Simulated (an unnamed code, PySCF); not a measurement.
C3H10GaNO2 (SMILES CC[O][Ga]([NH2])[O]C), singlet, at a GFN2-xTB geometry (such geometries of metal compounds can be far from the true shape). Base run: CASSCF(2,2)/STO-3G (PySCF).

The PySCF input:
```python
from pyscf import gto, scf, mcscf
import numpy

mol = gto.Mole()
mol.atom = '''
    Ga    0.259531    0.210588    0.616061
    O    -0.062836    1.755704   -0.170504
    C    -0.367282    2.237716   -1.459472
    H    -1.369487    2.676169   -1.451572
    H     0.359819    3.011264   -1.723253
    H    -0.332563    1.454038   -2.224215
    O     0.415335   -1.407139   -0.067093
    C     0.037785   -2.042593   -1.266016
    C    -1.422755   -1.796789   -1.622101
    H     0.682753   -1.714519   -2.091671
    H     0.205975   -3.115790   -1.105045
    H    -1.591616   -0.724491   -1.745856
    H    -1.680916   -2.309886   -2.545818
    H    -2.063055   -2.156383   -0.818626
    N     0.495497    0.334745    2.438450
    H     0.879891    1.232319    2.718297
    H     1.088780   -0.402683    2.807013
'''
mol.basis = 'sto-3g'
mol.charge = 0
mol.spin = 0
mol.verbose = 4
mol.build()

mf = scf.RHF(mol)
mf.kernel()
mc = mcscf.CASSCF(mf, 2, 2)
mc.fix_spin_(ss=0.0)
mc.kernel()
occ = numpy.linalg.eigvalsh(mc.fcisolver.make_rdm1(mc.ci, mc.ncas, mc.nelecas))[::-1]
ss = mc.fcisolver.spin_square(mc.ci, mc.ncas, mc.nelecas)[0]
print('natural occupations', occ.round(4), ' <S^2>', round(ss, 4))
```

Programs used: unnamed code, PySCF; a row that names a program was run with it.

Variants of this job, named by their change:

```tsv
change	ΔE vs base (mEh)	natural occupations	<S^2> of the state
base	0.000	1.97 0.03	0.00
solver = newton	0.000	1.97 0.03	0.00
active space = 8 electrons, 7 orbitals	-43.912	1.98 1.97 1.96 1.95 0.07 0.04 0.02	0.00
correction = SC-NEVPT2	-326.0	1.97 0.03	0.00
code = unnamed; correction = SC-NEVPT2, all electrons	-326.0	-	-
orbitals = fixed (CASCI); correction = SC-NEVPT2	-322.5	2.00 0.00	0.00
orbitals = fixed (CASCI)	[?]	2.00 0.00	0.00
state_average = 2 states	[?]	-	-
code = unnamed	0.023	-	-
active space = 6 electrons, 6 orbitals	[?]	[?]	0.00
fix_spin_ = off	1.023	1.97 0.03	0.00
```

Task: Fill in the missing entries.

Result: 
- orbitals = fixed (CASCI), ΔE vs base (mEh): 14.724
- state_average = 2 states, ΔE vs base (mEh): 43.981
- active space = 6 electrons, 6 orbitals, ΔE vs base (mEh): -31.303
- active space = 6 electrons, 6 orbitals, natural occupations: 1.97 1.97 1.95 0.07 0.03 0.01

Active orbitals are taken around the Fermi level unless the row says otherwise; CASSCF can end in different local minima, and two programs can end on different orbitals. State-averaged rows give the lowest state.
